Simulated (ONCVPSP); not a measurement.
**Before and after: ONCV potential for No (Z = 102)**

```json
{
  "Element": "No (Z = 102)",
  "Generator": "ONCVPSP 4.0.1",
  "Type": "optimised norm-conserving Vanderbilt (ONCV)",
  "Functional": "LDA (Perdew-Wang 92)",
  "Relativity": "scalar-relativistic",
  "Frozen core": "[Xe] 4f14 5d10 5f14",
  "Valence charge": "10",
  "Reference configuration": "6s2 6p6 7s1 7p1",
  "Partial waves": "6s+7s: rc 1.85 bohr, ncon 4, nbas 8, qcut 5 1/bohr, 2 projectors; 6p+7p: rc 2.70 bohr, ncon 5, nbas 9, qcut 5.4 1/bohr, 2 projectors; d scattering state at 0.12 Ha: rc 2.85 bohr, ncon 4, nbas 7, qcut 3.9 1/bohr, 2 projectors, debl 3.9 Ha",
  "Local potential": "polynomial inside 1.75 bohr (lpopt 4, dvloc0 6 Ha)",
  "Core correction": "Teter function, fcfact 4.75, rcfact 1.15"
}
```

In the d channel the program set the typed energies aside and used 0.050, 3.950 Ha.

All-electron outer shells of the reference configuration (LDA (PZ), scalar-relativistic, ld1.x):

```
shell  level (eV)  outermost node (bohr)  outermost maximum (bohr)
   6s      -66.44                   0.64                      1.09
   6p      -27.96                   0.73                      1.35
   5f       -8.03                   0.36                      0.79
   7s       -5.65                   1.44                      2.97
   7p       -1.73                   1.93                      4.71
```

Change: p: rc 1.8.

Cutoffs: the cutoffs (Ha) at which the residual kinetic energy of the hardest occupied pseudo-wave falls to 1 and 0.1 mHa per electron; they do not see the model core or the augmentation charge, which bear on the density cutoff. Errors are all-electron minus pseudo energies relative to the spin-unpolarised reference configuration.

Question: What does the change do?

Answer: The potential gets harder (12 Ha and 46 Ha → 27 Ha and 74 Ha); the errors of the 4 common tests hardly move; neither file shows a bound ghost. A smaller radius makes the pseudo-wave follow the all-electron one further in, where it bends more sharply, so more plane waves are needed.

```csv
quantity,base,changed
"cutoff, loose",12 Ha,27 Ha
"cutoff, tight",46 Ha,74 Ha
loose cutoff by channel,"s 12 Ha, p 7.1 Ha","s 12 Ha, p 27 Ha"
bound ghosts,none,none
GHOST(+) flags under 300 eV,none,none
"error for 6s2 6p6 7s2 7p0, meV [ΔE -3.69 eV]",+6.0,+5.7
"error for 6s2 6p6 7s1 7p0, meV [ΔE 3.47 eV]",+1.4,+1.4
"error for 6s2 6p6 7s0 7p0, meV [ΔE 16.67 eV]",+37,+36
"error for 6s2 6p6 6d1 7s1 7p0, meV [ΔE 0.23 eV]",-7.0,-6.6
s: phases at 1.88 bohr within 0.05 rad from the reference energy up to (Ha; the scan ends near 5),to the end of the scan,to the end of the scan
d: phases at 2.89 bohr within 0.05 rad from the reference energy up to (Ha; the scan ends near 5),to the end of the scan,to the end of the scan
"rms error of d²Exc/dni dnj with the model core, mHa",4.81,4.49
```

Run times: of two timed runs behind this, the shorter took 9.2 s of wall time and the longer 9.4 s, on one thread (processor not recorded).
